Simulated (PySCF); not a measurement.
CHN, charge -1, doublet, geometry from GFN2-xTB (a state made from the parent by changing its charge; the spin is typed, not shown lowest); B3LYP/def2-SVPD, IEF-PCM(water) (PySCF).

Starting point, a job that works:

PySCF was given this input:
```python
from pyscf import gto, scf, dft, solvent

mol = gto.M(
    atom='''
C    -0.468911    0.310351   -0.080898
N     0.619490   -0.224599    0.072865
H    -1.522963   -0.289913   -0.024669
''',
    basis='def2-svpd',
    charge=-1,
    spin=1,
    verbose=4,
)

mf = dft.UKS(mol)
mf.xc = 'b3lyp'
mf = mf.PCM()
mf.with_solvent.method = 'IEF-PCM'
mf.with_solvent.eps = 78.3553
mf.kernel()
```

It converges to -93.42545 Eh.

Edit:
```diff
 mf.with_solvent.method = 'IEF-PCM'
-mf.with_solvent.eps = 78.3553
+mf.with_solvent.eps = 'water'
 mf.kernel()
```

Problem. What happens when this is run?

Solution. Eps was given the solvent's name. The program stops before any SCF cycle: `TypeError: unsupported operand type(s) for -: 'str' and 'float'`.

Edit:
```diff
 mf.with_solvent.method = 'IEF-PCM'
-mf.with_solvent.eps = 78.3553
+mf.with_solvent.eps = 1.78
 mf.kernel()
```

Problem. What does the program do after this edit?

Solution. The optical dielectric constant of water was typed for the static one. The run ends without an error, but with the wrong result: -93.36346 Eh against -93.42545 Eh for the correct input (38.90 kcal/mol).
